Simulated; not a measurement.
Total energies of triphenylsulfonium pentafluorobenzenesulfonate (C24H15F5O3S2) from the program at PBE-D4/def2-SVP, gas phase (1 Eh = 27.2114 eV = 2625.5 kJ/mol). The reference geometry is relaxed at PBE-D4/def2-SVP.

```
                state                    geometry  energy (Eh)
     charge 0 singlet                   reference  -2441.13492
     charge 1 doublet                   reference  -2440.86437
    charge -1 doublet                   reference  -2441.16865
    charge -1 doublet  relaxed at PBE-D4/def2-SVP  -2441.18301
free O atom (triplet)                           –    -74.91467
free S atom (triplet)                           –   -397.80063
free C atom (triplet)                           –    -37.75124
free F atom (doublet)                           –    -99.53976
free H atom (doublet)                           –     -0.49863
```

Single mean-field runs in def2-SVP are fitted with def2-universal-jkfit.

Q: Work out the vertical ionisation energy to the doublet.

A: E(charge 1 doublet) − E(charge 0 singlet) = -2440.86437 − (-2441.13492) = 0.27055 Eh = 7.36 eV. For comparison, −ε of the highest occupied level is 4.83 eV at this level, 2.53 eV less.

Q: Work out the vertical electron affinity, to the doublet.

A: E(charge 0 singlet) − E(charge -1 doublet) = -2441.13492 − (-2441.16865) = 0.03373 Eh = 0.92 eV. The basis lacks diffuse functions, which makes affinities too small.

Q: Give the fundamental gap IE − EA, the Mulliken electronegativity (IE + EA)/2 and the hardness (IE − EA)/2.

A: From the values in Eh: IE − EA = 0.27055 − 0.03373 = 0.23682 Eh = 6.44 eV; (IE + EA)/2 = 4.14 eV; (IE − EA)/2 = 3.22 eV. The HOMO–LUMO gap of the same run is 2.02 eV, 4.42 eV smaller than the fundamental gap.

Q: How much does the charge -1 doublet relax, and what is the adiabatic electron affinity?

A: Relaxation: -2441.16865 − (-2441.18301) = 0.01436 Eh = 0.39 eV. Adiabatic electron affinity: 0.04809 Eh = 1.31 eV, without zero-point energy. 

Q: What is the binding energy per atom against free atoms?

A: Atoms: 3 × (-74.91467) + 2 × (-397.80063) + 24 × (-37.75124) + 5 × (-99.53976) + 15 × (-0.49863) = -2431.55328 Eh. Binding: -2431.55328 − (-2441.13492) = 9.58164 Eh = 260.73 eV, or 5.32 eV for each of 49 atoms (no zero-point energy, no counterpoise term).

At PBE-D4/def2-SVP the gap within one spin of the charge 1 doublet nearly closes, so an electron or hole may be smeared out by delocalisation error. At PBE-D4/def2-SVP the gap within one spin of the charge -1 doublet nearly closes, so an electron or hole may be smeared out by delocalisation error. At PBE-D4/def2-SVP the highest occupied level of the charge -1 doublet lies above zero (up to 0.96 eV). By energy differences its removal costs 0.92 eV (vertical, to the charge 0 singlet, at PBE-D4/def2-SVP); self-interaction error and the lack of diffuse functions both raise the level. At PBE-D4/def2-SVP the highest occupied level of the relaxed charge -1 doublet lies above zero (up to 0.24 eV). By energy differences its removal costs 1.31 eV (each at its own geometry, to the charge 0 singlet, at PBE-D4/def2-SVP); self-interaction error and the lack of diffuse functions both raise the level.

Timing: 4 timed runs behind this (PBE-D4/def2-SVP single point; inputs of 49 atoms) took 6 to 17 s of wall time each, on one NVIDIA H100 GPU, with 2 threads of AMD EPYC 7R13. Launch command: `dft run in.yaml --threads 2 --pin off --events-out ev --progress --plain --max-ram 32768MiB --backend cuda --devices 0, --max-vram 18GiB`. The hosts and some GPUs were shared, and the program was a development build.
